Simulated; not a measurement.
Results of a calculation; reference values are marked as such.
Zn+, configuration [Ar] 3d10 5s1 (not the ground configuration). Level of theory: Dirac Kohn-Sham, SOGGA, spin-unpolarised, spherical densities, finite nucleus; Fermi nuclear charge, rms radius 3.9283 fm (a radial shooting solver on a logarithmic mesh with Libxc functionals).

X-ray form factor f0, the Fourier transform of the density (f0(0) = 29):

sin(theta)/lambda (1/angstrom)  f0 (electrons)
0.05                                    28.204
0.1                                     26.902
0.15                                    25.686
0.2                                     24.221
0.25                                    22.528
0.3                                     20.774
0.4                                     17.433
0.5                                     14.558
0.6                                     12.243
0.8                                      9.134
1                                        7.439
1.25                                     6.273
1.5                                      5.465
2                                        4.053

Run time: the run behind this took 0.15 s (wall time) on one thread of Arm Neoverse N1. The host was shared with other jobs, which can slow a run.
